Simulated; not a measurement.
Program: an electronic-structure code.

Input:

```yaml
crystal:
  periodic: [false, false, false]
  atoms:
    - { symbol: "N", position_ang: [-1.054155, -0.126766, 0.151515] }
    - { symbol: C, position_ang: [0.207828, 0.568461, -0.285453] }
    - { symbol: C, position_ang: [1.427577, -0.341186, -0.372442] }
    - { symbol: Al, position_ang: [1.956358, -1.324764, 1.265958] }
    - { symbol: S, position_ang: [-0.263291, 1.363361, -1.896366] }
    - { symbol: Al, position_ang: [-2.283674, 1.229316, -0.82117] }
    - { symbol: H, position_ang: [-1.123395, -1.036619, -0.331865] }
    - { symbol: H, position_ang: [-1.077064, -0.310339, 1.168391] }
    - { symbol: H, position_ang: [0.374671, 1.368424, 0.468847] }
    - { symbol: H, position_ang: [2.301288, 0.263942, -0.704338] }
    - { symbol: H, position_ang: [1.278053, -1.067962, -1.207938] }
    - { symbol: H, position_ang: [3.377766, -2.048984, 1.356874] }
    - { symbol: H, position_ang: [0.916262, -1.401698, 2.491314] }
    - { symbol: H, position_ang: [-3.490358, 0.460258, -1.545776] }
    - { symbol: H, position_ang: [-2.569666, 2.353655, 0.291848] }
basis:
  gaussian: { orbitals: def2-SVP }
hamiltonian:
  xc: pbe
  dispersion: d4
neb:
  order_check: false
  images: 5
  f_tol: 0.05
  max_iterations: 8
  initial_path: idpp
  final_atoms:
    - { symbol: H, position_ang: [-2.50794672, 2.05283547, 0.47523306] }
    - { symbol: H, position_ang: [-3.64079994, 2.10238176, -2.13368882] }
    - { symbol: H, position_ang: [1.74075666, -0.23566677, 2.63366777] }
    - { symbol: H, position_ang: [2.20091767, -2.62219481, 1.24674796] }
    - { symbol: H, position_ang: [1.80299491, -0.7180628, -1.34158749] }
    - { symbol: H, position_ang: [2.17938555, 0.90329255, -0.66355187] }
    - { symbol: H, position_ang: [-0.013699, 1.06242551, 0.41171093] }
    - { symbol: H, position_ang: [-1.12175148, -0.84229608, 1.14037915] }
    - { symbol: H, position_ang: [-0.47457178, -1.80977034, -0.03722185] }
    - { symbol: Al, position_ang: [-2.53788311, 1.65269728, -1.07580656] }
    - { symbol: S, position_ang: [-0.90014743, 0.37000425, -1.77643858] }
    - { symbol: Al, position_ang: [1.7319601, -1.08418174, 1.26683465] }
    - { symbol: C, position_ang: [1.63701563, -0.04175281, -0.47523013] }
    - { symbol: C, position_ang: [0.15284948, 0.17198742, -0.22785812] }
    - { symbol: "N", position_ang: [-0.27088055, -1.01259988, 0.58620888] }
```

Command:

```bash
$ dft run input.yaml --threads 2 --pin off --max-ram 3072MiB --backend cpu --events-out ev --progress --plain --runs-dir out
```

Q: What happens when this is run?

A: The input was rejected before any iteration.

```
Error: 12 input errors — fix all and re-run
  1. invalid value for `neb.final_atoms`: atom 0 is H but atom 0 of crystal.atoms is N — the final endpoint must list the same atoms in the same order
  2. invalid value for `neb.final_atoms`: atom 1 is H but atom 1 of crystal.atoms is C — the final endpoint must list the same atoms in the same order
  3. invalid value for `neb.final_atoms`: atom 2 is H but atom 2 of crystal.atoms is C — the final endpoint must list the same atoms in the same order
  4. invalid value for `neb.final_atoms`: atom 3 is H but atom 3 of crystal.atoms is Al — the final endpoint must list the same atoms in the same order
  5. invalid value for `neb.final_atoms`: atom 4 is H but atom 4 of crystal.atoms is S — the final endpoint must list the same atoms in the same order
  6. invalid value for `neb.final_atoms`: atom 5 is H but atom 5 of crystal.atoms is Al — the final endpoint must list the same atoms in the same order
  7. invalid value for `neb.final_atoms`: atom 9 is Al but atom 9 of crystal.atoms is H — the final endpoint must list the same atoms in the same order
  8. invalid value for `neb.final_atoms`: atom 10 is S but atom 10 of crystal.atoms is H — the final endpoint must list the same atoms in the same order
  9. invalid value for `neb.final_atoms`: atom 11 is Al but atom 11 of crystal.atoms is H — the final endpoint must list the same atoms in the same order
 10. invalid value for `neb.final_atoms`: atom 12 is C but atom 12 of crystal.atoms is H — the final endpoint must list the same atoms in the same order
 11. invalid value for `neb.final_atoms`: atom 13 is C but atom 13 of crystal.atoms is H — the final endpoint must list the same atoms in the same order
 12. invalid value for `neb.final_atoms`: atom 14 is N but atom 14 of crystal.atoms is H — the final endpoint must list the same atoms in the same order
```

Run time: the PBE-D4/def2-SVP path search behind this (15 atoms in its input) lasted 0.02 s of wall time on 2 threads of Arm Neoverse V2. The host was shared, so the time is rough. The program was a development build.
